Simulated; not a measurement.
A set of 12 reactions (redistribution), with CCSD(T)/CBS values in kJ/mol:

```json
{"reaction": "`C[SiH](F)OCF` + `N[CH2][GeH3]` → `C[SiH](F)CN` + `FC[O][GeH3]`", "ΔE": "71.0"}
{"reaction": "`[OH][Ta]([F])([F])=[S]` + `C#[C][GeH2][F]` → `[F][Ta]([F])([F])=[S]` + `C#[C][GeH2][OH]`", "ΔE": "17.3"}
{"reaction": "`CB[SiH2]OC` + `O[SiH2]O[SiH](O)O` → `CO[SiH2]O[SiH](O)O` + `CB[SiH2]O`", "ΔE": "0.5"}
{"reaction": "`[CH3][GaH][SnH3]` + `NC(F)[SeH]` → `[CH3][GaH][SeH]` + `N[CH](F)[SnH3]`", "ΔE": "-83.7"}
{"reaction": "`C[Si](F)([SiH3])Cl` + `[NH2][GeH2][B](O)O` → `N[Si](F)([SiH3])Cl` + `[CH3][GeH2][B](O)O`", "ΔE": "-44.4"}
{"reaction": "`FC1=C[SiH]1[GaH2]` + `C[SiH](O)O` → `C[SiH](O)[GaH2]` + `O[SiH]1C=C1F`", "ΔE": "26.3"}
{"reaction": "`CB[SiH2]OC` + `C[N]=[Mo]([NH2])(=[O])[F]` → `CB[SiH2]N` + `C[N]=[Mo](=[O])([F])[O]C`", "ΔE": "7.5"}
{"reaction": "`C[SiH](F)SS` + `O[SiH](O)S[SiH3]` → `C[SiH](F)S[SiH](O)O` + `[SiH3]SS`", "ΔE": "-7.4"}
{"reaction": "`N[SiH2][SiH2]N` + `[NH2][GeH2][CH]=O` → `N[SiH2]C=O` + `N[SiH2][GeH2][NH2]`", "ΔE": "-25.4"}
{"reaction": "`N[Si](F)(F)S` + `[OH][Ti]([OH])([F])[F]` → `N[Si](O)(F)F` + `[OH][Ti]([F])([F])[SH]`", "ΔE": "-26.2"}
{"reaction": "`CB[SiH2]OC` + `[SiH3][CH2][SbH2]` → `C[BH][SbH2]` + `CO[SiH2]C[SiH3]`", "ΔE": "-65.3"}
{"reaction": "`C[O][Mo](=[O])([OH])=[S]` + `[CH3][Bi]([F])[F]` → `[CH3][Mo](=[O])([OH])=[S]` + `C[O][Bi]([F])[F]`", "ΔE": "40.8"}
```

Computed with an electronic-structure code on PBE0-D4/def2-TZVP structures; ΔE is electronic, products minus reactants. CCSD(T)/CBS adds triple-zeta CCSD(T) − MP2 to the extrapolated MP2 energy (def2 sets, frozen cores). DFT in def2-TZVPP. B3LYP here is the variant with VWN-RPA as its local correlation; programs differ in this. def2 core potentials past Kr. For Bi, Ga, Ge, Mo, Sb, Se, Sn, Ta, Ti outer-core shells are correlated without core-valence functions, which leaves a few kJ/mol of doubt a bond. Scalar relativity is left out up to krypton. One conformer a species, not always the lowest.

(1) Give the mean, mean absolute and largest difference (level minus CCSD(T)/CBS, kJ/mol) for: r2SCAN-D4, PBE0-D4, B3LYP-D4, ωB97M-V, PBE, r2SCAN, PBE0, HF/def2-TZVPP, MP2/def2-TZVPP, CCSD/def2-TZVPP, CCSD(T)/def2-TZVPP, HF/def2-QZVPP, HF/CBS(def2), CCSD/CBS(def2). (An estimate is asked.)

The largest T1 diagnostic in the set is 0.025, for `[CH3][Mo](=[O])([OH])=[S]` (customary mark 0.02).

CCSD(T)/CBS is a level of theory with its own doubt, and the functionals carry their triple-zeta basis error, so these figures describe this set and don't rank the functionals.

Results:

(1) The calculation gave: 
```tsv
level	mean	mean absolute	largest
r2SCAN-D4	0.3	2.8	10.7
PBE0-D4	1.5	3.2	9.1
B3LYP-D4	1.3	2.7	8.9
ωB97M-V	0.0	2.1	6.2
PBE	1.6	5.1	9.6
r2SCAN	0.2	2.8	10.7
PBE0	1.2	3.4	9.4
HF/def2-TZVPP	0.2	3.2	-7.3
MP2/def2-TZVPP	-0.5	1.9	7.0
CCSD/def2-TZVPP	0.4	1.2	2.3
CCSD(T)/def2-TZVPP	0.3	1.3	4.2
HF/def2-QZVPP	-0.2	3.1	-7.2
HF/CBS(def2)	-0.2	3.1	-7.2
CCSD/CBS(def2)	0.1	1.4	-3.8
```

Wall-clock times of runs on species here (5 to 15 atoms): PBE0-D4/def2-TZVPP single point (46 runs), 1.1 to 16 s each on 2 to 4 threads, plus one NVIDIA H100 GPU for 5 of the runs; r2SCAN-D4/def2-TZVPP single point (46 runs), 1.6 to 18 s each on 2 to 4 threads, plus one NVIDIA H100 GPU for 5 of the runs; wB97M-V/def2-TZVPP single point (46 runs), 3.8 to 26 s each on 2 to 4 threads, plus one NVIDIA H100 GPU for 5 of the runs; CCSD(T)/def2-QZVPP single point, 15 s on one NVIDIA H100 GPU, with 2 threads; PBE0-D4/def2-TZVP relaxation (46 runs), 7.5 s to 4.3 min each on 2 to 4 threads, plus one NVIDIA H100 GPU for 7 of the runs; PBE0-D4/def2-TZVP vibrational analysis (37 runs), 31 s to 4.6 min each on 2 to 4 threads, plus one NVIDIA H100 GPU for 2 of the runs. They ran on various AMD EPYC, Arm Neoverse and Intel Xeon processors (where recorded). Some hosts and some GPUs were shared, and the program was a development build.
